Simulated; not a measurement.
Start from `FC[NH][ZnH]` and change one atom or group to get `NCF`.

PBE0-D4/def2-TZVP geometries, multiplicity 1. Each molecule was computed in one conformer, which needn't be the lowest.

Scalar relativity is left out up to krypton.

| property | `FC[NH][ZnH]` |
| --- | --- |
| HOMO energy (PBE/def2-TZVPP) / eV | -5.94 |
| HOMO energy (PBE0/def2-TZVPP) / eV | -7.28 |
| LUMO energy (ωB97M-V/def2-TZVPP) / eV | 0.71 |
| HOMO energy (B3LYP/def2-TZVPP) / eV | -7.06 |
| HOMO–LUMO gap (PBE/def2-TZVPP) / eV | 4.58 |
| LUMO energy (B3LYP/def2-TZVPP) / eV | -0.91 |

Task: Give the same properties after the change, and the shifts. (Estimate.)

Result: The calculation gave: 
```
                             property  `NCF`  shift
    HOMO energy (PBE/def2-TZVPP) / eV  -6.40  -0.46
   HOMO energy (PBE0/def2-TZVPP) / eV  -7.96  -0.68
LUMO energy (ωB97M-V/def2-TZVPP) / eV   2.54   1.83
  HOMO energy (B3LYP/def2-TZVPP) / eV  -7.72  -0.66
  HOMO–LUMO gap (PBE/def2-TZVPP) / eV   6.73   2.15
  LUMO energy (B3LYP/def2-TZVPP) / eV   0.77   1.68
```

With PBE0 the HOMO falls by 0.68 eV and the LUMO rises by 1.77 eV, so the gap widens by about 2.45 eV. PBE moves the HOMO by -0.46 eV and ωB97M-V by -0.76 eV.

B3LYP here is the variant with VWN-RPA as its local correlation; programs differ in this.

Positive LUMOs are unbound, so they and the gaps depend on the basis.

Wall-clock times of runs on species here (7 to 8 atoms): PBE0-D4/def2-TZVPP single point (2 runs), 1.1 to 1.3 s each on 2 to 4 threads; B97M-V/def2-TZVPP single point, 4 s on 2 threads; PBE0-D4/def2-TZVP relaxation (2 runs), 8 to 15 s each on 2 to 4 threads; PBE0-D4/def2-TZVP vibrational analysis, 32 s on 2 threads. They ran on Arm Neoverse V2 or Intel Xeon Platinum 8581C. The hosts were shared with other jobs. The program was a development build.
